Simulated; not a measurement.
**Ligand exchange: C3H7Br + LiSH → C3H8S + LiBr**

Gas-phase species: C3H7Br `CC(C)Br`, singlet; LiSH `[Li][SH]`, singlet; C3H8S (2-propanethiol) `CC(C)S`, singlet; LiBr, singlet. The partners trade Br for SH: C–Br and Li–SH bonds give way to C–SH and Li–Br.

Shapes, held fixed at every level: PBE0-D4/def2-TZVP. Flexible molecules stand in one conformer, not always the lowest. Programs: an electronic-structure code. The zero-point and thermal change to 298 K, harmonic and unscaled (PBE0-D4/def2-TZVP), is +3.8 kJ/mol.

Task: Estimate ΔH(298 K) of this reaction.

Result: The highest level, CCSD(T)/def2-TZVPP, gives ΔH(298 K) = -86.3 kJ/mol; the levels span -108.9 to -86.3. The column of differences is taken from that level and isn't an error. No measured value is set beside it here. Relativity is left out for Br. Outer-core shells of Br, Li are correlated, in sets that cover them unevenly. CCSD(T)/def2-TZVPP lies outside the range of the other correlated levels here, so it shouldn't be taken on trust.

```tsv
level	kind	ΔH(298 K) (kJ/mol)	less CCSD(T)/def2-TZVPP
r2SCAN-D4/def2-TZVPP	meta-GGA	-89.5	-3.2
BHLYP-D4/def2-TZVPP	global hybrid	-95.5	-9.2
PBE0-D4/def2-TZVPP	global hybrid	-90.7	-4.4
wB97M-V/def2-TZVPP	range-separated hybrid	-91.4	-5.1
wB97X-V/def2-TZVPP	range-separated hybrid	-92.7	-6.4
CCSD(T)/def2-SVP	coupled cluster or CI	-108.9	-22.6
CCSD(T)/def2-TZVPP	coupled cluster or CI	-86.3	0.0
```

Cost: 32 timed runs behind this (inputs of 2 to 12 atoms) needed 0.25 s to 3.1 min of wall time each (median 2.5 s), on 2 to 4 threads of AMD EPYC 7R13 or Arm Neoverse V1 (where recorded). Some hosts were shared with other jobs. The program was a development build.
